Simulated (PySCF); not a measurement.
# Tb(IV) with different ligands

Computed with PySCF 2.14.0, PBE0, def2-SVP on the ligands, density fitting, scalar-relativistic core potentials, no spin-orbit coupling, vacuum. The metal has lcecp-2-SVP with ECP53. Each complex is relaxed within the symmetry of a template of the same shape. Distances are means of the shortest metal–ligand contacts, charges and spins Mulliken's; removal energies are rigid, with the ligand's formal charge and no counterpoise, so too large; for an anion taken off a cation in vacuum most of it is the attraction of opposite charges, and multiply charged cations can part far more cheaply with an electron moved from ligand to metal. lcecp potentials hold a fixed number of 4f electrons in the core, out of states, spins and gaps. Ligands: NC cyanide bound by N, NCS thiocyanate bound by N.

```csv
complex,point group,M–first ligand (Å),charge on M (e),removal of one first-named ligand (eV),"strongest infrared band, degenerate modes summed (cm⁻¹)",unstable modes (below −25 cm⁻¹)
[TbH2]2+,C2v,1.807,1.87,25.17,420,0
[Tb(OH)2]2+,C2v,1.858,1.93,27.31,–,0
[Tb(CN)2]2+,C2v,2.106,1.95,21.80,2183,0
[TbCl2]2+,C2v,2.259,1.70,23.34,469,0
[Tb(NCS)2]2+,C2v,1.948,1.69,21.01,1876,0
[Tb(NC)2]2+,C2v,1.970,2.00,22.16,1842,0
```

Task: A further member has point group C2v, M–first ligand (Å) 2.402, charge on M (e) 1.58, removal of one first-named ligand (eV) 22.02, strongest infrared band, degenerate modes summed (cm⁻¹) 327, unstable modes (below −25 cm⁻¹) 0. Which complex is it?

Result: [TbBr2]2+. This is one of several that fit.

One start shape was tried for each, so a minimum needn't be the lowest isomer. Oxidation states forced by the potential, rare, strongly oxidising or of another configuration in reality: [TbH2]2+, [Tb(OH)2]2+, [Tb(CN)2]2+, [TbBr2]2+, [TbCl2]2+, [Tb(NCS)2]2+, [Tb(NC)2]2+.

Cost: 28 timed runs behind this (inputs of 3 to 7 atoms) took 0.2 to 88 s of wall time each (median 11 s), on 2 threads of various AMD EPYC, Arm Neoverse and Intel Xeon processors. The hosts were shared with other jobs.
